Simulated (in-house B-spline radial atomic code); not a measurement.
Inner levels of bohrium as electrons are removed. A shift is the extra binding of the orbital against the neutral atom ([Rn] 5f14 6d5 7s2). Computed with a radial B-spline atomic code at the basis-set limit: non-relativistic Hartree-Fock, average of the configuration, point nuclei.

For ions that NIST doesn't list, the configuration is carried over from the isoelectronic series.

This level leaves out relativity, spin-orbit splitting included, which matters for heavy ions.

```json
{"ion": "Bh47+", "configuration": "[Kr] 4d10 4f14", "shift of 4p (eV)": "1661.26", "shift of 4s (eV)": "1659.25", "shift of 4f (eV)": "1682.33", "radius of 4p (bohr)": "0.2907", "radius of 4s (bohr)": "0.29395", "radius of 4f (bohr)": "0.25785", "Σ<r²> (bohr²)": "3.092", "change of density at nucleus (bohr⁻³)": "-1456.51"}
{"ion": "Bh48+", "configuration": "[Kr] 4d10 4f13", "shift of 4p (eV)": "1740.36", "shift of 4s (eV)": "1738.18", "shift of 4f (eV)": "1767.52", "radius of 4p (bohr)": "0.28947", "radius of 4s (bohr)": "0.29282", "radius of 4f (bohr)": "0.25592", "Σ<r²> (bohr²)": "2.9841", "change of density at nucleus (bohr⁻³)": "-1375.83"}
{"ion": "Bh49+", "configuration": "[Kr] 4d10 4f12", "shift of 4p (eV)": "1820.22", "shift of 4s (eV)": "1817.84", "shift of 4f (eV)": "1853.73", "radius of 4p (bohr)": "0.28824", "radius of 4s (bohr)": "0.2917", "radius of 4f (bohr)": "0.25403", "Σ<r²> (bohr²)": "2.8792", "change of density at nucleus (bohr⁻³)": "-1293.14"}
{"ion": "Bh50+", "configuration": "[Kr] 4d10 4f11", "shift of 4p (eV)": "1900.83", "shift of 4s (eV)": "1898.22", "shift of 4f (eV)": "1940.93", "radius of 4p (bohr)": "0.28701", "radius of 4s (bohr)": "0.29058", "radius of 4f (bohr)": "0.25217", "Σ<r²> (bohr²)": "2.7771", "change of density at nucleus (bohr⁻³)": "-1208.44"}
{"ion": "Bh51+", "configuration": "[Kr] 4d10 4f10", "shift of 4p (eV)": "?", "shift of 4s (eV)": "?", "shift of 4f (eV)": "?", "radius of 4p (bohr)": "?", "radius of 4s (bohr)": "?", "radius of 4f (bohr)": "?", "Σ<r²> (bohr²)": "?", "change of density at nucleus (bohr⁻³)": "?"}
{"ion": "Bh52+", "configuration": "[Kr] 4d10 4f9", "shift of 4p (eV)": "2064.29", "shift of 4s (eV)": "2061.12", "shift of 4f (eV)": "2118.31", "radius of 4p (bohr)": "0.28456", "radius of 4s (bohr)": "0.28833", "radius of 4f (bohr)": "0.24855", "Σ<r²> (bohr²)": "2.5812", "change of density at nucleus (bohr⁻³)": "-1033.01"}
{"ion": "Bh53+", "configuration": "[Kr] 4d10 4f8", "shift of 4p (eV)": "?", "shift of 4s (eV)": "?", "shift of 4f (eV)": "?", "radius of 4p (bohr)": "?", "radius of 4s (bohr)": "?", "radius of 4f (bohr)": "?", "Σ<r²> (bohr²)": "?", "change of density at nucleus (bohr⁻³)": "?"}
{"ion": "Bh54+", "configuration": "[Kr] 4d10 4f7", "shift of 4p (eV)": "2230.69", "shift of 4s (eV)": "2226.85", "shift of 4f (eV)": "2299.63", "radius of 4p (bohr)": "0.28213", "radius of 4s (bohr)": "0.28609", "radius of 4f (bohr)": "0.24507", "Σ<r²> (bohr²)": "2.3954", "change of density at nucleus (bohr⁻³)": "-849.56"}
{"ion": "Bh55+", "configuration": "[Kr] 4d10 4f6", "shift of 4p (eV)": "2314.99", "shift of 4s (eV)": "2310.77", "shift of 4f (eV)": "2391.77", "radius of 4p (bohr)": "0.28092", "radius of 4s (bohr)": "0.28498", "radius of 4f (bohr)": "0.24337", "Σ<r²> (bohr²)": "2.3061", "change of density at nucleus (bohr⁻³)": "-754.84"}
```

Q: Fill in the row of Bh51+.

A: shift of 4p (eV): 1982.19; shift of 4s (eV): 1979.31; shift of 4f (eV): 2029.12; radius of 4p (bohr): 0.28578; radius of 4s (bohr): 0.28945; radius of 4f (bohr): 0.25034; Σ<r²> (bohr²): 2.6778; change of density at nucleus (bohr⁻³): -1121.72.

Q: Fill in the row of Bh53+.

A: shift of 4p (eV): 2147.12; shift of 4s (eV): 2143.64; shift of 4f (eV): 2208.48; radius of 4p (bohr): 0.28334; radius of 4s (bohr): 0.28721; radius of 4f (bohr): 0.24679; Σ<r²> (bohr²): 2.487; change of density at nucleus (bohr⁻³): -942.3.

Timing: 10 timed runs behind this took 0.05 to 0.12 s of wall time each (median 0.08 s), on one thread (processor not recorded).
